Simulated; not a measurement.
Computed with an electronic-structure code on PBE0-D4/def2-TZVP structures; ΔE is electronic, products minus reactants. CCSD(T)/CBS adds triple-zeta CCSD(T) − MP2 to the extrapolated MP2 energy (def2 sets, frozen cores). Functionals use def2-TZVPP. B3LYP here is the variant with VWN-RPA as its local correlation; programs differ in this. One conformer a species, not always the lowest.

`CB[CH2][AlH2]` + `FB[SiH3]` → `F[B]([AlH2])[SiH3]` + `CBC`  (formal exchange of groups at the Al–C bond)

`CB[CH2][AlH2]`:

Z-matrix (Å, degrees):
```
C
B 1 1.566
H 1 1.093 2 115.1
H 1 1.096 2 111.6 3 124.5
H 1 1.098 2 108.4 3 -120.8
C 2 1.524 1 123.6 3 1.9
H 2 1.206 1 117.8 3 -174.4
Al 6 1.973 2 105.1 1 -88.5
H 6 1.093 2 116.0 1 157.7
H 6 1.097 2 115.0 1 23.4
H 8 1.585 6 120.0 2 -100.7
H 8 1.586 6 119.5 2 81.8
```

`FB[SiH3]`:

Z-matrix (Å, degrees):
```
Si
B 1 2.035
H 1 1.487 2 113.6
H 1 1.490 2 109.0 3 -121.9
H 1 1.491 2 108.5 3 121.3
F 2 1.321 1 121.0 3 -4.0
H 2 1.203 1 122.9 3 176.3
```

`F[B]([AlH2])[SiH3]`:

Z-matrix (Å, degrees):
```
Si
B 1 2.050
H 1 1.489 2 116.1
H 1 1.493 2 108.3 3 122.9
H 1 1.493 2 107.7 3 -122.3
Al 2 2.170 1 122.1 3 -174.7
F 2 1.332 1 118.1 3 5.5
H 6 1.592 2 120.6 1 89.7
H 6 1.592 2 120.9 1 -86.8
```

`CBC`:

Cartesian coordinates in Å:
```
C 0.780 0.581 0.981
B 0.421 -0.101 -0.372
C -1.027 -0.521 -0.764
H 0.913 1.650 0.746
H 1.740 0.260 1.394
H 0.006 0.521 1.750
H 1.310 -0.317 -1.156
H -1.252 -0.389 -1.826
H -1.818 -0.075 -0.158
H -1.072 -1.609 -0.595
```

| level | ΔE (eV) |
| --- | --- |
| r2SCAN-D4 | 0.73 |
| B3LYP-D4 | 0.70 |
| PBE-QIDH | 0.76 |
| CAM-B3LYP | 0.71 |

(1) What does CCSD(T)/CBS give? (Estimate.)

Largest T1 diagnostic among the species: 0.015.

Answers

(1) The calculation gave: +0.75 eV. The listed levels differ from it by -0.02, -0.05, 0.01, -0.04 eV.

From PBE to PBE0 (25 % exact exchange), in def2-TZVPP and without D4, ΔE moves by +0.04 eV. In def2-TZVPP, CCSD(T) changes the Hartree–Fock value by +0.07 eV (the triples alone add +0.02 eV) and MP2 changes it by +0.17 eV. Leaving LDA and LC-ωPBE aside and taking each functional with its dispersion term where it has one, the values, not all of them listed here, spread over 0.12 eV, from PBE-D4 to ωB97M-V. LDA lies +0.06 eV from PBE without D4.

CCSD(T)/CBS has its own doubt, a few kJ/mol and more with outer-core shells, so smaller differences from it don't rank the levels.

Wall times of runs on species here (7 to 12 atoms): PBE-D4/def2-TZVPP single point (4 runs), 1.2 to 3.1 s each; PBE0-D4/def2-TZVPP single point (4 runs), 1.2 to 3.4 s each; B3LYP-D4/def2-TZVPP single point (4 runs), 1.9 to 5.5 s each; B97M-V/def2-TZVPP single point (4 runs), 3.6 to 13 s each; PBE0-D4/def2-TZVP relaxation (4 runs), 7.5 to 95 s each; PBE0-D4/def2-TZVP vibrational analysis (4 runs), 35 s to 2.7 min each. They ran on 2 threads of AMD EPYC 7B13 or Arm Neoverse V1 (where recorded). Some hosts were shared with other jobs. The program was a development build.
